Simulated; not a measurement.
Basis-set extrapolation for `Oc1ccc2ccccc2c1` (PBE0-D4/def2-TZVP geometry, frozen core, the Gaussian-basis code of the program). Multiplicity 1, RHF reference.

|  | def2-TZVPP | def2-QZVPP |
| --- | --- | --- |
| HF | -458.380646 | -458.399609 |
| MP2 correlation | -1.797499 | -1.915437 |
| CCSD(T) correlation | -1.918060 | not run |

Energies in hartree. Use E(X) = E(∞) + A·exp(−7.88·√X) for Hartree–Fock and E(X) = E(∞) + B·X^(−2.97) for correlation, with X = 3 and 4, and add CCSD(T) minus MP2 of the smaller set to the MP2 limit.

**Question.** What is the CCSD(T) energy at the basis-set limit?

**Answer.** HF limit: -458.399609 + (-0.018963) × 0.13774 = -458.40222. MP2 limit: -1.915437 + (-0.117938) × 0.74074 = -2.00280. Higher-order term: -1.918060 − (-1.797499) = -0.12056. Total: -460.52558 hartree, 142.4 kcal/mol below CCSD(T)/def2-TZVPP.

Wall-clock time of a run on this molecule: CCSD(T)/def2-TZVPP single point, 31 s. It ran on one NVIDIA H100 GPU, with 4 threads of AMD EPYC 7R13. Shared host and GPU; development build.
